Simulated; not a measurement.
Exchange energies: the exact (Fock) value of the Kohn-Sham orbitals and density-functional approximations, as 100 (|E| - |E exact|)/|E exact|, negative where the magnitude is too small. Species: Bh [Rn] 5f14 6d5 7s2; Rf3+ [Rn] 5f14 7s1; B3+ [He]; Pb2+ [Hg]. Method: non-relativistic Kohn-Sham, exchange-only B88, spin-polarised, spherical densities, point nucleus; computed with a radial shooting solver on a logarithmic mesh with Libxc functionals. Every spin shell is full or empty, so the densities are truly spherical. Functionals are evaluated on that one density, not self-consistently.

\begin{tabular}{lrrrr}
functional & Bh & Rf3+ & B3+ & Pb2+ \\ \hline
exact (hartree) & -553.015 & -527.256 & -2.89174 & -358.600 \\
LDA & -3.33 & -3.35 & -14.05 & -3.76 \\
B88 & +0.05 & +0.07 & -0.51 & +0.06 \\
PBE & -0.33 & -0.31 & -1.70 & -0.34 \\
RPBE & -0.24 & -0.21 & 0.00 & -0.23 \\
PW91 & +0.03 & +0.06 & -1.40 & +0.04 \\
PW86 & -0.48 & -0.45 & +0.10 & -0.40 \\
OPTX & +2.23 & +2.22 & -0.34 & +1.92 \\
SOGGA & -1.60 & -1.60 & -6.26 & -1.79 \\
TPSS & -0.50 & -0.47 & +0.18 & -0.43 \\
revTPSS & -0.88 & -0.86 & +0.16 & -0.90 \\
r2SCAN & -0.25 & -0.22 & +0.20 & -0.18 \\
MS2 & -0.69 & -0.66 & +0.27 & -0.67 \\
Tao-Mo & -0.83 & -0.81 & +0.27 & -0.83 \\
\end{tabular}

Timing: 4 timed runs behind this took 0.16 to 0.73 s of wall time each, on one thread (processor not recorded).
